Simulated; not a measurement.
Two members of one family (Series [CuL2]+), computed with an electronic-structure code in the gas phase. The two geometries come from different levels. Names give formal oxidation states. A dash marks a value that wasn't run or was left out as unsound. The structures are stationary points that may keep the symmetry of their start. Remarks come from the PBE and PBE0 runs and from stability tests at other levels; not every state was tested. HOMO above LUMO (over both spins in singlets and doublets, within one spin in higher multiplets; at PBE or PBE0), or a gap under 0.15 eV within one spin, warns that the state may not be the lowest or that an electron is smeared out.

First: [Cu(NH3)2]+ (singlet, charge 1, PBE0-D4/def2-TZVP geometry).

```tsv
atom	x (Å)	y (Å)	z (Å)
Cu1	0.0001	0.0000	-0.0001
N2	-1.2152	-0.0222	1.4915
H3	-1.5365	-0.9615	1.7120
H4	-2.0479	0.5357	1.3173
H5	-0.7907	0.3471	2.3392
N6	1.2153	0.0222	-1.4916
H7	2.0743	-0.4855	-1.2947
H8	1.4894	0.9665	-1.7509
H9	0.8111	-0.4022	-2.3226
```

```csv
level,HOMO (eV),LUMO (eV),gap (eV),vertical IE (eV),vertical EA (eV),vertical triplet (eV)
PBE-D4/def2-TZVP,-10.35,-5.74,4.61,14.66,3.61,4.95
r2SCAN-D4/def2-TZVP,-10.35,-5.26,5.10,14.40,3.43,4.77
B3LYP-D4/6-31G,-10.25,-4.56,5.68,–,–,–
PBE0-D4/def2-SVP,-11.51,-4.61,6.90,–,–,–
PBE0-D4/def2-TZVP,-11.81,-4.81,7.00,14.32,3.39,4.69
```

Metal–donor distances: 2 × N 1.92 Å.

Second: [Cu(C2H2)2]+ (singlet, charge 1, B3LYP-D4/def2-SVP geometry).

Cartesian coordinates in Å:
```
Cu 0.0000 0.0000 0.0000
C 1.8259 0.8231 -0.6492
C 0.9913 1.7228 -0.6924
H 2.6761 0.1522 -0.6708
H 0.3901 2.6188 -0.7894
C -1.2750 -1.1156 1.2488
C -1.5415 -1.4309 0.0931
H -1.1690 -0.9534 2.3150
H -1.8979 -1.8170 -0.8551
```

Q: Estimate how these quantities change from the first to the second (second minus first).

A: 
```json
{"level": "PBE-D4/def2-TZVP", "Δ HOMO (eV)": "-1.60", "Δ LUMO (eV)": "-1.39", "Δ gap (eV)": "0.21", "Δ vertical IE (eV)": "0.78", "Δ vertical EA (eV)": "0.83", "Δ vertical triplet (eV)": "0.01"}
{"level": "r2SCAN-D4/def2-TZVP", "Δ HOMO (eV)": "-1.67", "Δ LUMO (eV)": "-1.64", "Δ gap (eV)": "0.04", "Δ vertical IE (eV)": "1.03", "Δ vertical EA (eV)": "0.92", "Δ vertical triplet (eV)": "0.12"}
{"level": "B3LYP-D4/6-31G", "Δ HOMO (eV)": "-2.44", "Δ LUMO (eV)": "-1.61", "Δ gap (eV)": "0.83", "Δ vertical IE (eV)": "–", "Δ vertical EA (eV)": "–", "Δ vertical triplet (eV)": "–"}
{"level": "PBE0-D4/def2-SVP", "Δ HOMO (eV)": "-2.11", "Δ LUMO (eV)": "-1.38", "Δ gap (eV)": "0.73", "Δ vertical IE (eV)": "–", "Δ vertical EA (eV)": "–", "Δ vertical triplet (eV)": "–"}
{"level": "PBE0-D4/def2-TZVP", "Δ HOMO (eV)": "-1.72", "Δ LUMO (eV)": "-1.24", "Δ gap (eV)": "0.48", "Δ vertical IE (eV)": "1.31", "Δ vertical EA (eV)": "0.82", "Δ vertical triplet (eV)": "0.37"}
```

Metal–donor distances: 4 × C 2.11 Å. Remarks: gap within one spin near zero at PBE or PBE0 (+2 doublet), gap within one spin near zero at PBE or PBE0 (neutral doublet), gap within one spin near zero at PBE or PBE0 (triplet).

Wall-clock times with 9 atoms in the input: B3LYP-D4/6-31G single point (2 runs), 0.6 to 2.2 s each on 2 to 4 threads; PBE0-D4/def2-SVP single point (2 runs), 0.75 to 2.7 s each on 2 to 4 threads; PBE-D4/def2-TZVP single point (8 runs), 1 to 5.5 s each on 2 to 4 threads; PBE0-D4/def2-TZVP single point (8 runs), 1.4 to 12 s each on 2 to 4 threads; r2SCAN-D4/def2-TZVP single point (8 runs), 1.7 to 9 s each on 2 to 4 threads; B3LYP-D4/def2-SVP relaxation, 8.5 s on 4 threads; PBE0-D4/def2-TZVP relaxation, 18 s on 2 threads. They ran on Intel Xeon Platinum 8259CL or Intel Xeon Platinum 8581C. Launch command of the longest: `dft run in.yaml --threads 2 --pin off --events-out ev --progress --plain --max-ram 4352MiB`. This isn't a like-for-like benchmark. The hosts were shared, and the program was a development build.
